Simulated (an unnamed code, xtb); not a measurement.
# GeH5SbSi2: which of two structures lies lower

Structure X: a singlet given by its coordinates. Structure Y: a singlet given by its coordinates. Both are isolated molecules in the gas phase, relaxed with PBE0-D3(BJ)/def2-SVP.

X (Å):

```xyz
9

Ge    0.7753   -4.1606   -0.4457
Sb   -1.8169   -3.1148   -0.7959
Si    0.1382   -1.5994   -1.2817
Si   -0.4799   -3.1619    1.3971
H     0.3687   -0.4227   -0.3923
H     0.4492   -1.2851   -2.7059
H     1.4240   -2.4696   -0.8392
H    -1.0449   -4.1278    2.3855
H    -0.1554   -1.8463    2.0281
```

Close contacts (Å): Ge1–Sb2 2.82, Ge1–Si3 2.77, Ge1–Si4 2.44, Sb2–Si3 2.52, Sb2–Si4 2.57, Ge1–H7 1.85, Si3–H5 1.49, Si3–H6 1.49, Si3–H7 1.61, Si4–H8 1.49, Si4–H9 1.49.

Y (Å):

```xyz
9

Ge    1.3083   -3.5937    1.4194
Sb    0.3577   -5.6072    0.3911
Si    0.1111   -1.1767    0.1208
Si   -0.5354   -3.3927   -0.5773
H    -0.7578   -0.3928   -0.8195
H    -0.2706   -0.8155    1.5172
H     1.5334   -0.8173   -0.1510
H    -2.0131   -3.2903   -0.3692
H    -0.2101   -3.2912   -2.0337
```

Close contacts (Å): Ge1–Sb2 2.45, Ge1–Si3 2.99, Ge1–Si4 2.73, Sb2–Si4 2.58, Si3–Si4 2.41, Si3–H5 1.50, Si3–H6 1.49, Si3–H7 1.49, Si4–H8 1.50, Si4–H9 1.50.

Question: Which of the two would you expect CCSD(T)/def2-SVP + ΔMP2/def2-TZVPP electronic energies to favour?

Answer: Structure X; the calculation gives E(Y) − E(X) = +20.5 kJ/mol.

How the difference moves with the method:

```json
{"level": "PBE0-D3(BJ)/def2-SVP", "geometry": "PBE0-D3(BJ)/def2-SVP", "E(Y) − E(X) (kJ/mol)": "+28.5", "departure from the last row (kJ/mol)": "+8.0", "job, with rough time for the two": "optimisation, 3.5 min"}
{"level": "HF/def2-SVP", "geometry": "PBE0-D3(BJ)/def2-SVP", "E(Y) − E(X) (kJ/mol)": "+13.5", "departure from the last row (kJ/mol)": "−7.0", "job, with rough time for the two": "part of the CCSD(T) run"}
{"level": "MP2/def2-SVP", "geometry": "PBE0-D3(BJ)/def2-SVP", "E(Y) − E(X) (kJ/mol)": "+7.3", "departure from the last row (kJ/mol)": "−13.2", "job, with rough time for the two": "part of the CCSD(T) run"}
{"level": "CCSD(T)/def2-SVP", "geometry": "PBE0-D3(BJ)/def2-SVP", "E(Y) − E(X) (kJ/mol)": "+6.6", "departure from the last row (kJ/mol)": "−13.9", "job, with rough time for the two": "single point"}
{"level": "CCSD(T)/def2-SVP + ΔMP2/def2-TZVPP", "geometry": "PBE0-D3(BJ)/def2-SVP", "E(Y) − E(X) (kJ/mol)": "+20.5", "departure from the last row (kJ/mol)": "", "job, with rough time for the two": "single point, 88 s"}
```

The levels shown agree on the order. The largest departure from CCSD(T)/def2-SVP + ΔMP2/def2-TZVPP is that of CCSD(T)/def2-SVP, 13.9 kJ/mol. Levels run at GFN2-xTB geometries aren't shown. The last row adds to CCSD(T) the change of the MP2 difference between the two basis sets, here +13.9 kJ/mol, a large step that makes the value less sure.

With harmonic frequencies from PBE0-D3(BJ)/def2-SVP (ideal gas, rigid rotor, one conformer each, 400 K, 1 atm): the zero-point term adds +1.1 kJ/mol; ΔH is +23.0 and ΔG +15.6 kJ/mol.

The correlated steps freeze 23 core orbitals; the filled d shell of Ge and Sb is correlated, in a basis made for valence electrons. Atoms past krypton carry core potentials in the def2 sets and no spin–orbit term is included. Mirror images aren't counted in ΔG. Programs: unnamed code; the last row on 2 threads of AMD EPYC 7R43 64-Core Processor (Zen 3) on a shared host.
